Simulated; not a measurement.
Task: Species: At45+. Configuration: [Kr] 4d4. All-electron calculation, scalar-relativistic Kohn-Sham, BLYP, spin-polarised, spherical densities, finite nucleus; open shells are filled with parallel spins first (spin-orbit coupling, left out, can overturn this in heavy ions); Fermi nuclear charge, rms radius 5.5391 fm. Program: a radial shooting solver on a logarithmic mesh with Libxc functionals. Some entries of the table are withheld. Estimate them.

orbital,occ.,eigenvalue (hartree),r(max) (bohr),<r^2> (bohr^2)
1s up,1,-3602.724,0.009303,0.0003253
1s down,1,-3602.720,0.009303,0.0003253
2s up,1,-718.6070,0.05433,0.004906
2s down,1,-718.4069,0.05432,0.004906
2p up,3,-623.3841,0.04555,0.004231
2p down,3,-623.2162,0.04554,0.004230
3s up,1,-233.4620,0.1526,0.03089
3s down,1,-233.3599,0.1526,0.03086
3p up,3,-206.3084,0.1532,0.03206
3p down,3,-206.1947,0.1532,0.03202
3d up,5,(1),0.1246,0.02634
3d down,5,(2),0.1247,0.02632
4s up,1,(3),0.3270,0.1251
4s down,1,(4),0.3269,0.1252
4p up,3,-95.75918,0.3404,(5)
4p down,3,-95.26386,0.3404,(6)
4d up,4,-85.55794,0.3348,0.1362
4d down,0,-85.06254,0.3347,0.1365

Result: 
(1) 3d up eigenvalue (hartree): -180.4717
(2) 3d down eigenvalue (hartree): -180.3029
(3) 4s up eigenvalue (hartree): -105.6879
(4) 4s down eigenvalue (hartree): -105.1849
(5) 4p up <r^2> (bohr^2): 0.1361
(6) 4p down <r^2> (bohr^2): 0.1364

Time and hardware: the calculation behind this took 0.18 s of wall time on one thread (processor not recorded).
